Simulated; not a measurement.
Np2+, 91 electrons, occupied as [Hg] 5f5 6p5.5 6d0.5 (fractional occupations, a model configuration).

Calculated with a radial shooting solver on a logarithmic mesh with Libxc functionals: Dirac Kohn-Sham, PBE, spin-unpolarised, spherical densities, point nucleus; open shells fill j = l - 1/2 first.

Energy parts (eV):
total: -785824.83
kinetic: 970429.71
electron-nucleus: -2034566.49
Hartree: 291598.87
exchange-correlation: -13286.92

Orbitals (lengths in bohr, moments of r in powers of bohr):
orbital	occ.	eigenvalue (eV)	<r^4>
1s1/2	2	-118948.9	1.843e-07
2s1/2	2	-22313.25	0.00002489
2p1/2	2	-21516.84	0.00001421
2p3/2	4	-17474.59	0.00002735
3s1/2	2	-5659.609	0.0008853
3p1/2	2	-5299.042	0.0007504
3p3/2	4	-4364.917	0.001208
3d3/2	4	-3799.233	0.0007628
3d5/2	6	-3610.984	0.0008737
4s1/2	2	-1459.059	0.01788
4p1/2	2	-1296.341	0.01818
4p3/2	4	-1051.489	0.02800
4d3/2	4	-793.9519	0.02922
4d5/2	6	-749.1040	0.03291
4f5/2	6	-410.4864	0.03451
4f7/2	8	-398.6915	0.03655
5s1/2	2	-333.5712	0.3201
5p1/2	2	-270.0321	0.3841
5p3/2	4	-211.4611	0.5987
5d3/2	4	-118.8798	1.018
5d5/2	6	-110.2131	1.164
6s1/2	2	-60.7336	7.964
6p1/2	2	-42.5775	13.07
6p3/2	3.5	-33.2952	22.80
5f5/2	5	-15.3626	14.79
5f7/2	0	-14.4594	17.33
6d3/2	0.5	-13.9246	120.4
6d5/2	0	-13.2705	141.0

The highest occupied level is 6d3/2 at -13.925 eV. The configuration is held as typed, so some empty levels lie below it. The density falls to 0.001 e/bohr^3 at r = 3.94 bohr. Summed over all electrons, <r^2> = 59.31 bohr^2, which gives a Langevin (diamagnetic) susceptibility term of -47 x 10^-6 cm^3/mol.

Time and hardware: the run behind this took 0.42 s on one thread (processor not recorded).
